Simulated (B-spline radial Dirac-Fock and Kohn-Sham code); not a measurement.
**Scattering functions of Fm⁶¹⁺**

System: the Fm⁶¹⁺ ion, configuration [Kr] 4d3.

Level of theory: relativistic Hartree-Fock (Dirac-Fock) wave functions, averaged over the configuration; a B-spline atomic structure program. f₀ is the Fourier transform of the spherical electron density, S the Waller-Hartree incoherent function, and s = sin θ/λ. The electron scattering factor follows from the Mott-Bethe formula f_e = 0.023934 Å⁻¹·(Z − f₀)/s².

| s (Å⁻¹) | f₀ | S | f_e (Å) |
| --- | --- | --- | --- |
| 0 | 39.000 | 0.000 | – |
| 0.05 | 38.977 | 0.022 | 584.213 |
| 0.1 | 38.907 | 0.086 | 146.220 |
| 0.15 | 38.791 | 0.192 | 65.110 |
| 0.2 | 38.630 | 0.340 | 36.721 |
| 0.25 | 38.424 | 0.527 | 23.580 |
| 0.3 | 38.175 | 0.751 | 16.441 |
| 0.35 | 37.885 | 1.011 | 12.136 |
| 0.4 | 37.554 | 1.304 | 9.341 |
| 0.45 | 37.186 | 1.628 | 7.424 |
| 0.5 | 36.781 | 1.979 | 6.052 |
| 0.6 | 35.875 | 2.751 | 4.263 |
| 0.7 | 34.854 | 3.597 | 3.182 |
| 0.8 | 33.741 | 4.493 | 2.478 |
| 0.9 | 32.558 | 5.420 | 1.993 |
| 1 | 31.327 | 6.360 | 1.644 |
| 1.1 | 30.069 | 7.298 | 1.383 |
| 1.2 | 28.804 | 8.224 | 1.183 |
| 1.4 | 26.323 | 10.015 | 0.900 |
| 1.6 | 23.997 | 11.702 | 0.711 |
| 1.8 | 21.895 | 13.279 | 0.577 |
| 2 | 20.047 | 14.746 | 0.478 |
| 2.5 | 16.463 | 17.927 | 0.320 |
| 3 | 13.919 | 20.465 | 0.229 |
| 3.5 | 11.895 | 22.533 | 0.172 |
| 4 | 10.148 | 24.309 | 0.134 |
| 5 | 7.440 | 27.285 | 0.089 |
| 6 | 5.850 | 29.625 | 0.063 |

f₀ starts at the number of electrons, 39, and has fallen to half at s ≈ 2.08 Å⁻¹. The sum of ⟨r²⟩ over the electrons is 1.267 bohr². For an ion f_e diverges as s goes to zero, because of the net charge.

Values without a named source are computed, but for edge energies of neutral atoms, which are taken from tables.
